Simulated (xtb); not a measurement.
Cl$_{2}$Hg, charge +1, doublet, at a GFN2-xTB geometry (such geometries of metal compounds can be far from the true shape) (a state made from the parent by changing its charge; the spin is typed, not shown lowest), atoms displaced at random by about 0.06 Å a coordinate; GFN2-xTB (xtb 6.7.1).

A correct input:

xtb was given this input:
```
$ xtb mol.xyz --gfn 2 --chrg 1 --uhf 1 --ohess --json

# file mol.xyz
3

Hg     0.01960069     0.00579671    -0.03248370
Cl    -0.03707974    -0.09952014    -2.33600965
Cl    -0.01448685     0.06980929     2.43428912
```

It converges to -9.37226 Eh.

Edit:
```diff
-$ xtb mol.xyz --gfn 2 --chrg 1 --uhf 1 --ohess --json
+$ xtb mol.xyz --gfn 3 --chrg 1 --uhf 1 --ohess --json
```

What does the program do after this edit?

--gfn 3 names no method. The program accepts it and gives the same energy as the correct input, -9.37226 Eh, so here the slip does no harm.

Edit:
```diff
-$ xtb mol.xyz --gfn 2 --chrg 1 --uhf 1 --ohess --json
+$ xtb mol.xyz --gfn 2 --chrg 1 --uhf 1 --ohess --solvent --json
```

What does the program do after this edit?

An option is misspelt. The program ignores the option; the run is otherwise unchanged.

Edit:
```diff
-$ xtb mol.xyz --gfn 2 --chrg 1 --uhf 1 --ohess --json
+$ xtb mol.xyz --gfn 2 --chrg 1 --uhf 1 --ohess --alpb df --json
```

Predict the outcome of the edited job.

The solvent name is misspelt. The program stops before any SCF cycle: `-1- solv_model_loadInternalParam: solvent: 'df' is not parametrized`.
